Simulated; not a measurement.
# Molecular dynamics of H16CO10

Input:

```yaml
accuracy: low
crystal:
  lattice:
    - [6.738664, 0.0, 0.0]
    - [0.0, 6.738664, 0.0]
    - [0.0, 0.0, 6.738664]
  atoms:
    - { symbol: O, position: [0.29813544, 0.26429562, 0.50469614] }
    - { symbol: H, position: [0.29375432, 0.3591391, 0.39531559] }
    - { symbol: H, position: [0.41794364, 0.17775517, 0.48811338] }
    - { symbol: O, position: [0.82299238, 0.79058686, 0.73271615] }
    - { symbol: H, position: [0.821222, 0.73249823, 0.59774282] }
    - { symbol: H, position: [0.75794367, 0.92365198, 0.70535757] }
    - { symbol: O, position: [0.21501728, 0.54718343, 0.99201902] }
    - { symbol: H, position: [0.15753294, 0.51737158, 0.86235162] }
    - { symbol: H, position: [0.34568676, 0.61641098, 0.96227502] }
    - { symbol: O, position: [0.64083853, 0.106296, 0.62401255] }
    - { symbol: H, position: [0.61038791, 0.23460261, 0.6836915] }
    - { symbol: H, position: [0.76177415, 0.12718526, 0.53042429] }
    - { symbol: O, position: [0.94912845, 0.11860963, 0.40935707] }
    - { symbol: H, position: [0.97181354, 0.03346574, 0.29182819] }
    - { symbol: H, position: [1.08270618, 0.16035028, 0.46015144] }
    - { symbol: O, position: [0.01004976, 0.86478105, 0.08660711] }
    - { symbol: H, position: [-0.05094476, 0.86435533, -0.04749722] }
    - { symbol: H, position: [0.09941906, 0.74418017, 0.07120841] }
    - { symbol: O, position: [0.70972042, 0.76210856, 0.33035043] }
    - { symbol: H, position: [0.82471918, 0.80061961, 0.24486482] }
    - { symbol: H, position: [0.60317828, 0.75664187, 0.2298168] }
    - { symbol: O, position: [0.52153497, 0.76462377, 0.95990561] }
    - { symbol: H, position: [0.47101849, 0.88975882, 0.9071339] }
    - { symbol: H, position: [0.64381465, 0.73918679, 0.87357203] }
    - { symbol: C, position: [0.92505877, 0.45833658, 0.24082406] }
    - { symbol: O, position: [1.02911314, 0.51811765, 0.36595425] }
    - { symbol: O, position: [0.82302473, 0.40162604, 0.11385084] }
basis:
  ecutwfc: 420.0
kpoints:
  mp_grid: { grid: [1, 1, 1] }
hamiltonian:
  xc: lda
scf:
  occupations: { method: fermi_dirac, width: 0.02 }
  lower_state_search: "off"
md:
  timestep: 0.5
  n_steps: 300
  ensemble: nvt_langevin
  temperature: 400.0
  initial_velocities: maxwell_boltzmann
  seed: 735676
  friction: 0.02
```

Command:

```bash
$ dft run input.yaml --threads 1 --pin off --max-ram 3072MiB --backend cpu --events-out ev --progress --plain --runs-dir out
```

It starts from a partly relaxed structure (largest force component 0.39 eV/Å).

Output, in part (step lines):

```
md step     0: t =     0.00 fs  T =   385.2 K  F+E_penalty+E_count = -6046.63549437 eV  E_kin = 1.344304 eV  (10 SCF iters)
md step     1: t =     0.50 fs  T =   390.3 K  F+E_penalty+E_count = -6046.60771656 eV  E_kin = 1.362071 eV  (8 SCF iters)
md step     2: t =     1.00 fs  T =   377.5 K  F+E_penalty+E_count = -6046.52970744 eV  E_kin = 1.317378 eV  (8 SCF iters)
md step     3: t =     1.50 fs  T =   322.9 K  F+E_penalty+E_count = -6046.42334184 eV  E_kin = 1.126896 eV  (8 SCF iters)
md step     4: t =     2.00 fs  T =   299.0 K  F+E_penalty+E_count = -6046.31902058 eV  E_kin = 1.043363 eV  (8 SCF iters)
md step     5: t =     2.50 fs  T =   287.0 K  F+E_penalty+E_count = -6046.24105469 eV  E_kin = 1.001461 eV  (6 SCF iters)
md step     6: t =     3.00 fs  T =   273.0 K  F+E_penalty+E_count = -6046.20284230 eV  E_kin = 0.952849 eV  (6 SCF iters)
md step     7: t =     3.50 fs  T =   264.7 K  F+E_penalty+E_count = -6046.19806240 eV  E_kin = 0.923828 eV  (6 SCF iters)
[... lines left out ...]
md step   300: t =   150.00 fs  T =   375.3 K  F+E_penalty+E_count = -6046.17018158 eV  E_kin = 1.309697 eV  (8 SCF iters)
```

The steps, from the saved trajectory:

| time (fs) | T (K) | potential energy less start (eV) |
| --- | --- | --- |
| 0.0 | 385 | 0.000 |
| 5.0 | 275 | 0.445 |
| 10.0 | 304 | 0.577 |
| 15.0 | 326 | 0.533 |
| 20.0 | 343 | 0.420 |
| 25.0 | 303 | 0.605 |
| 30.0 | 341 | 0.597 |
| 35.0 | 344 | 0.688 |
| 40.0 | 307 | 0.648 |
| 45.0 | 239 | 0.651 |
| 50.0 | 304 | 0.554 |
| 55.0 | 300 | 0.507 |
| 60.0 | 343 | 0.466 |
| 65.0 | 285 | 0.569 |
| 70.0 | 417 | 0.548 |
| 75.0 | 401 | 0.690 |
| 80.0 | 263 | 0.777 |
| 85.0 | 336 | 0.506 |
| 90.0 | 331 | 0.487 |
| 95.0 | 333 | 0.430 |
| 100.0 | 391 | 0.455 |
| 105.0 | 388 | 0.534 |
| 110.0 | 319 | 0.725 |
| 115.0 | 313 | 0.720 |
| 120.0 | 266 | 0.728 |
| 125.0 | 247 | 0.732 |
| 130.0 | 249 | 0.667 |
| 135.0 | 310 | 0.421 |
| 140.0 | 342 | 0.432 |
| 145.0 | 343 | 0.728 |
| 150.0 | 375 | 0.465 |

All steps were run. The mean temperature of the second half is 20 % below the set value. A run of 0.15 ps of so small a system gives no equilibrium averages. Limits of this set-up: coarse k mesh, low accuracy level.

Mean squared displacements from the first frame to the last, about the centre of mass: O 0.31 Å², H 0.47 Å², C 0.21 Å².

Last frame:

```xyz
27
Lattice="6.7387 0.0000 0.0000 0.0000 6.7387 0.0000 0.0000 0.0000 6.7387" Properties=species:S:1:pos:R:3
O 2.289 2.081 3.878
H 2.373 2.450 2.998
H 3.228 1.851 4.113
O 5.153 5.502 5.140
H 4.973 5.278 4.147
H 4.956 6.512 5.017
O 1.333 3.450 6.065
H 1.634 3.106 5.194
H 2.109 3.975 6.482
O 4.898 1.305 4.492
H 5.389 1.852 5.141
H 5.638 1.175 3.871
O 6.852 0.555 2.884
H 6.806 -0.051 2.080
H 7.734 0.460 3.321
O 0.101 5.771 0.569
H -0.252 5.789 -0.323
H 0.342 4.836 0.764
O 4.580 5.088 2.434
H 5.354 5.450 1.927
H 3.914 5.018 1.641
O 3.309 5.000 6.927
H 2.578 5.625 6.707
H 3.905 4.962 6.058
C 6.268 2.872 1.210
O 7.007 3.441 1.894
O 5.623 2.284 0.415
```

The run took 5.7 min on 1 CPU thread of a shared host.
